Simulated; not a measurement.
Values are calculated unless marked as measured or tabulated.
Species: Pa II. Configuration: [Rn] 5f2 7s2.

Code: a radial shooting solver on a logarithmic mesh with Libxc functionals. Model: scalar-relativistic Kohn-Sham, LDA (Slater exchange, Perdew-Wang correlation), spin-polarised, spherical densities, point nucleus; open shells are filled with parallel spins first (spin-orbit coupling, left out, can overturn this in heavy ions).

Energy parts (eV):
total: -739934.02
kinetic: 867147.43
electron-nucleus: -1870288.10
Hartree: 275422.94
exchange-correlation: -12216.29

Orbitals (lengths in bohr, moments of r in powers of bohr; <r^-3> diverges for s and p1/2; r(max) is where P^2 peaks; r(90%) holds 90 % of the orbital's charge):
[
 {"orbital": "1s up", "occ.": "1", "eigenvalue (eV)": "-112977.6", "r(90%)": "0.0257", "<r^-3>": "-", "r(max)": "0.008280"},
 {"orbital": "1s down", "occ.": "1", "eigenvalue (eV)": "-112977.6", "r(90%)": "0.0257", "<r^-3>": "-", "r(max)": "0.008280"},
 {"orbital": "2s up", "occ.": "1", "eigenvalue (eV)": "-21042.48", "r(90%)": "0.0909", "<r^-3>": "-", "r(max)": "0.04911"},
 {"orbital": "2s down", "occ.": "1", "eigenvalue (eV)": "-21042.48", "r(90%)": "0.0909", "<r^-3>": "-", "r(max)": "0.04911"},
 {"orbital": "2p up", "occ.": "3", "eigenvalue (eV)": "-17543.92", "r(90%)": "0.0885", "<r^-3>": "45350", "r(max)": "0.04185"},
 {"orbital": "2p down", "occ.": "3", "eigenvalue (eV)": "-17543.92", "r(90%)": "0.0885", "<r^-3>": "45350", "r(max)": "0.04185"},
 {"orbital": "3s up", "occ.": "1", "eigenvalue (eV)": "-5297.240", "r(90%)": "0.221", "<r^-3>": "-", "r(max)": "0.1389"},
 {"orbital": "3s down", "occ.": "1", "eigenvalue (eV)": "-5297.091", "r(90%)": "0.221", "<r^-3>": "-", "r(max)": "0.1389"},
 {"orbital": "3p up", "occ.": "3", "eigenvalue (eV)": "-4323.940", "r(90%)": "0.231", "<r^-3>": "10950", "r(max)": "0.1415"},
 {"orbital": "3p down", "occ.": "3", "eigenvalue (eV)": "-4323.787", "r(90%)": "0.231", "<r^-3>": "10950", "r(max)": "0.1415"},
 {"orbital": "3d up", "occ.": "5", "eigenvalue (eV)": "-3466.719", "r(90%)": "0.217", "<r^-3>": "1229", "r(max)": "0.1155"},
 {"orbital": "3d down", "occ.": "5", "eigenvalue (eV)": "-3466.597", "r(90%)": "0.217", "<r^-3>": "1229", "r(max)": "0.1155"},
 {"orbital": "4s up", "occ.": "1", "eigenvalue (eV)": "-1344.129", "r(90%)": "0.466", "<r^-3>": "-", "r(max)": "0.3096"},
 {"orbital": "4s down", "occ.": "1", "eigenvalue (eV)": "-1344.015", "r(90%)": "0.466", "<r^-3>": "-", "r(max)": "0.3096"},
 {"orbital": "4p up", "occ.": "3", "eigenvalue (eV)": "-1026.160", "r(90%)": "0.507", "<r^-3>": "2863", "r(max)": "0.3306"},
 {"orbital": "4p down", "occ.": "3", "eigenvalue (eV)": "-1026.056", "r(90%)": "0.507", "<r^-3>": "2863", "r(max)": "0.3306"},
 {"orbital": "4d up", "occ.": "5", "eigenvalue (eV)": "-702.0392", "r(90%)": "0.539", "<r^-3>": "291.9", "r(max)": "0.3338"},
 {"orbital": "4d down", "occ.": "5", "eigenvalue (eV)": "-701.9258", "r(90%)": "0.539", "<r^-3>": "291.9", "r(max)": "0.3338"},
 {"orbital": "4f up", "occ.": "7", "eigenvalue (eV)": "-356.4661", "r(90%)": "0.563", "<r^-3>": "64.75", "r(max)": "0.2904"},
 {"orbital": "4f down", "occ.": "7", "eigenvalue (eV)": "-356.3052", "r(90%)": "0.562", "<r^-3>": "64.76", "r(max)": "0.2904"},
 {"orbital": "5s up", "occ.": "1", "eigenvalue (eV)": "-302.2223", "r(90%)": "0.963", "<r^-3>": "-", "r(max)": "0.6456"},
 {"orbital": "5s down", "occ.": "1", "eigenvalue (eV)": "-301.6811", "r(90%)": "0.962", "<r^-3>": "-", "r(max)": "0.6454"},
 {"orbital": "5p up", "occ.": "3", "eigenvalue (eV)": "-204.4451", "r(90%)": "1.09", "<r^-3>": "668.7", "r(max)": "0.7179"},
 {"orbital": "5p down", "occ.": "3", "eigenvalue (eV)": "-203.7356", "r(90%)": "1.09", "<r^-3>": "670.8", "r(max)": "0.7174"},
 {"orbital": "5d up", "occ.": "5", "eigenvalue (eV)": "-100.8224", "r(90%)": "1.32", "<r^-3>": "54.78", "r(max)": "0.8160"},
 {"orbital": "5d down", "occ.": "5", "eigenvalue (eV)": "-99.9195", "r(90%)": "1.32", "<r^-3>": "55.03", "r(max)": "0.8150"},
 {"orbital": "5f up", "occ.": "2", "eigenvalue (eV)": "-10.1154", "r(90%)": "2.52", "<r^-3>": "4.819", "r(max)": "1.113"},
 {"orbital": "5f down", "occ.": "0", "eigenvalue (eV)": "-9.1662", "r(90%)": "2.59", "<r^-3>": "4.740", "r(max)": "1.112"},
 {"orbital": "6s up", "occ.": "1", "eigenvalue (eV)": "-53.6906", "r(90%)": "2.13", "<r^-3>": "-", "r(max)": "1.380"},
 {"orbital": "6s down", "occ.": "1", "eigenvalue (eV)": "-52.6608", "r(90%)": "2.14", "<r^-3>": "-", "r(max)": "1.381"},
 {"orbital": "6p up", "occ.": "3", "eigenvalue (eV)": "-30.1058", "r(90%)": "2.66", "<r^-3>": "109.6", "r(max)": "1.646"},
 {"orbital": "6p down", "occ.": "3", "eigenvalue (eV)": "-29.2690", "r(90%)": "2.68", "<r^-3>": "107.7", "r(max)": "1.651"},
 {"orbital": "7s up", "occ.": "1", "eigenvalue (eV)": "-10.0552", "r(90%)": "5.30", "<r^-3>": "-", "r(max)": "3.328"},
 {"orbital": "7s down", "occ.": "1", "eigenvalue (eV)": "-9.8498", "r(90%)": "5.37", "<r^-3>": "-", "r(max)": "3.363"}
]

The highest occupied level is 7s down at -9.850 eV. Summed over all electrons, <r^2> = 84.75 bohr^2, which gives a Langevin (diamagnetic) susceptibility term of -67.1 x 10^-6 cm^3/mol. The density falls to 0.001 e/bohr^3 at r = 5.01 bohr.

Cost: the run behind this took 0.58 s (wall time) on one thread (processor not recorded).
